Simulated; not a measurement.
Born–Oppenheimer molecular dynamics of ClFH₄OSi₂ (9 atoms, charge 0, multiplicity 1). It starts from a relaxed structure.

All numbers below come from an electronic-structure code, RKS PBE-D4/6-31G*.

| Item | Value |
| --- | --- |
| ensemble | NVT, Langevin thermostat |
| time step | 0.25 fs |
| steps asked | 150 |
| set temperature | 2000 K |
| friction | 0.02 /fs |
| seed | 230163 |

Frames 1.25 fs apart, positions in Å, forces in eV/Å.

Velocities at 22.5 fs (Å/ps):

```
Si 6.15 -8.10 -10.22
H -1.72 -63.83 -55.74
O 2.54 -0.57 -24.63
Si 16.12 7.08 -7.47
H 12.29 21.31 -65.99
H 50.42 34.99 33.64
H 27.26 -62.88 -49.20
Cl -3.47 5.26 5.85
F 28.28 8.08 -3.40
```

```xyz
9
Properties=species:S:1:pos:R:3:forces:R:3 time_fs=22.5 energy_less_start_eV=1.339 T=3098
Si 0.021 -0.030 0.266 0.12 -2.91 -1.88
H -0.056 0.833 1.568 0.27 -1.15 -0.80
O 1.467 -0.839 -0.305 -3.17 0.91 1.80
Si 2.700 -1.297 -1.279 2.14 -0.63 -0.88
H 2.839 -1.400 -2.829 -1.03 0.48 0.59
H 3.680 -0.215 -0.928 0.35 -0.29 -0.06
H 3.193 -2.750 -1.052 -0.39 0.74 0.51
Cl -0.187 1.305 -1.287 -0.45 0.26 0.10
F -1.197 -1.284 0.152 2.17 2.59 0.63
9
Properties=species:S:1:pos:R:3:forces:R:3 time_fs=23.75 energy_less_start_eV=1.291 T=3157
Si 0.029 -0.039 0.254 0.34 -3.28 -2.98
H -0.061 0.741 1.497 0.28 -0.32 0.43
O 1.465 -0.839 -0.336 -2.77 0.78 1.69
Si 2.722 -1.288 -1.288 2.61 -0.69 -1.27
H 2.846 -1.368 -2.902 -0.94 0.52 1.31
H 3.747 -0.178 -0.895 -0.26 -0.92 -0.27
H 3.216 -2.820 -1.112 -0.59 1.45 0.47
Cl -0.191 1.312 -1.280 -0.44 0.29 0.07
F -1.158 -1.273 0.149 1.75 2.16 0.55
9
Properties=species:S:1:pos:R:3:forces:R:3 time_fs=25 energy_less_start_eV=1.449 T=3003
Si 0.035 -0.050 0.243 0.85 -3.79 -4.73
H -0.059 0.637 1.435 0.22 0.85 2.31
O 1.463 -0.834 -0.368 -2.31 0.64 1.57
Si 2.745 -1.280 -1.294 2.69 -0.60 -1.45
H 2.829 -1.317 -2.958 -0.77 0.44 1.80
H 3.816 -0.148 -0.868 -0.70 -1.34 -0.42
H 3.236 -2.872 -1.145 -0.68 1.91 0.41
Cl -0.193 1.318 -1.275 -0.45 0.32 0.09
F -1.117 -1.263 0.148 1.14 1.56 0.43
9
Properties=species:S:1:pos:R:3:forces:R:3 time_fs=26.25 energy_less_start_eV=1.607 T=3114
Si 0.039 -0.064 0.231 1.65 -3.57 -6.10
H -0.040 0.542 1.408 0.18 1.69 3.84
O 1.461 -0.825 -0.398 -1.83 0.46 1.41
Si 2.768 -1.273 -1.301 2.33 -0.38 -1.51
H 2.793 -1.248 -2.995 -0.56 0.27 2.09
H 3.856 -0.125 -0.855 -0.88 -1.54 -0.49
H 3.240 -2.899 -1.163 -0.67 2.13 0.34
Cl -0.196 1.327 -1.270 -0.47 0.30 0.17
F -1.075 -1.250 0.149 0.24 0.65 0.27
9
Properties=species:S:1:pos:R:3:forces:R:3 time_fs=27.5 energy_less_start_eV=1.363 T=3352
Si 0.047 -0.081 0.216 2.50 -1.80 -5.20
H -0.025 0.476 1.440 0.27 1.38 3.18
O 1.456 -0.814 -0.423 -1.21 0.22 1.16
Si 2.792 -1.264 -1.308 1.50 -0.21 -1.42
H 2.746 -1.170 -2.997 -0.33 0.08 2.12
H 3.866 -0.134 -0.853 -0.74 -1.46 -0.45
H 3.219 -2.895 -1.171 -0.55 2.13 0.26
Cl -0.202 1.338 -1.266 -0.48 0.25 0.27
F -1.032 -1.236 0.155 -0.97 -0.59 0.08
9
Properties=species:S:1:pos:R:3:forces:R:3 time_fs=28.75 energy_less_start_eV=0.947 T=3527
Si 0.057 -0.097 0.198 3.35 0.74 -2.48
H -0.012 0.445 1.531 0.40 0.43 0.79
O 1.452 -0.801 -0.444 -0.50 -0.05 0.86
Si 2.815 -1.255 -1.316 0.45 -0.04 -1.26
H 2.707 -1.085 -2.960 -0.15 -0.09 1.85
H 3.864 -0.171 -0.866 -0.38 -1.11 -0.26
H 3.190 -2.860 -1.193 -0.38 1.87 0.26
Cl -0.212 1.351 -1.260 -0.49 0.21 0.32
F -0.989 -1.226 0.160 -2.30 -1.96 -0.07
9
Properties=species:S:1:pos:R:3:forces:R:3 time_fs=30 energy_less_start_eV=0.818 T=3015
Si 0.069 -0.111 0.179 4.34 3.02 -0.45
H 0.015 0.424 1.626 0.42 -0.13 -0.94
O 1.449 -0.788 -0.462 0.15 -0.28 0.58
Si 2.834 -1.244 -1.323 -0.73 -0.07 -0.98
H 2.678 -0.999 -2.895 -0.04 -0.22 1.32
H 3.848 -0.224 -0.876 0.26 -0.51 0.06
H 3.146 -2.809 -1.202 -0.17 1.46 0.21
Cl -0.223 1.363 -1.254 -0.50 0.17 0.35
F -0.948 -1.218 0.164 -3.73 -3.43 -0.14
9
Properties=species:S:1:pos:R:3:forces:R:3 time_fs=31.25 energy_less_start_eV=1.036 T=2945
Si 0.082 -0.124 0.161 5.51 5.25 0.76
H 0.059 0.411 1.698 0.34 -0.38 -1.85
O 1.444 -0.774 -0.477 0.97 -0.58 0.21
Si 2.853 -1.236 -1.331 -2.21 -0.27 -0.57
H 2.662 -0.928 -2.821 -0.01 -0.26 0.48
H 3.828 -0.281 -0.893 1.24 0.38 0.55
H 3.098 -2.754 -1.200 0.06 0.81 0.17
Cl -0.232 1.372 -1.248 -0.52 0.15 0.35
F -0.909 -1.208 0.166 -5.36 -5.11 -0.11
9
Properties=species:S:1:pos:R:3:forces:R:3 time_fs=32.5 energy_less_start_eV=1.473 T=2461
Si 0.100 -0.135 0.144 6.18 7.08 1.53
H 0.108 0.393 1.743 0.25 -0.45 -2.28
O 1.435 -0.762 -0.494 2.08 -0.99 -0.28
Si 2.873 -1.229 -1.339 -3.56 -0.47 0.09
H 2.663 -0.867 -2.746 -0.10 -0.13 -0.66
H 3.822 -0.327 -0.904 2.21 1.25 1.08
H 3.070 -2.704 -1.208 0.22 0.06 0.17
Cl -0.241 1.381 -1.240 -0.54 0.15 0.34
F -0.874 -1.202 0.171 -6.74 -6.51 0.00
9
Properties=species:S:1:pos:R:3:forces:R:3 time_fs=33.75 energy_less_start_eV=1.795 T=2310
Si 0.120 -0.143 0.132 5.94 8.07 1.99
H 0.163 0.358 1.749 0.17 -0.36 -2.33
O 1.428 -0.747 -0.512 3.31 -1.45 -0.83
Si 2.892 -1.223 -1.346 -4.07 -0.19 1.14
H 2.675 -0.805 -2.674 -0.26 0.17 -1.96
H 3.855 -0.358 -0.911 2.50 1.44 1.32
H 3.037 -2.666 -1.228 0.33 -0.68 0.19
Cl -0.252 1.390 -1.232 -0.55 0.13 0.36
F -0.845 -1.204 0.177 -7.37 -7.14 0.11
9
Properties=species:S:1:pos:R:3:forces:R:3 time_fs=35 energy_less_start_eV=1.766 T=1849
Si 0.142 -0.146 0.121 4.75 7.76 2.25
H 0.211 0.303 1.722 0.14 -0.14 -2.13
O 1.426 -0.732 -0.533 4.27 -1.80 -1.29
Si 2.906 -1.219 -1.353 -3.64 1.02 1.82
H 2.704 -0.745 -2.641 -0.32 0.37 -2.52
H 3.912 -0.363 -0.906 1.91 0.85 1.16
H 2.993 -2.632 -1.256 0.41 -1.49 0.21
Cl -0.265 1.396 -1.224 -0.54 0.13 0.37
F -0.827 -1.213 0.183 -6.97 -6.69 0.13
9
Properties=species:S:1:pos:R:3:forces:R:3 time_fs=36.25 energy_less_start_eV=1.394 T=2093
Si 0.165 -0.144 0.116 2.90 6.36 2.05
H 0.241 0.252 1.662 0.20 0.15 -1.56
O 1.430 -0.722 -0.556 4.79 -1.98 -1.53
Si 2.919 -1.216 -1.356 -2.81 2.30 1.55
H 2.728 -0.686 -2.651 -0.18 0.18 -1.91
H 3.985 -0.345 -0.889 0.86 -0.05 0.75
H 2.945 -2.625 -1.290 0.44 -1.72 0.19
Cl -0.280 1.403 -1.217 -0.50 0.09 0.42
F -0.820 -1.229 0.186 -5.70 -5.35 0.03
```

Of the whole run (38 fs, mean temperature of the second half 2695 K): The mean temperature of the second half is 35 % above the set value. A run of 0.037 ps of so small a system gives no equilibrium averages.

Time of the run: 3.2 min on 2 threads of Intel(R) Xeon(R) 6975P-C (Granite Rapids), with other jobs on the host, peak memory 0.15 GiB.
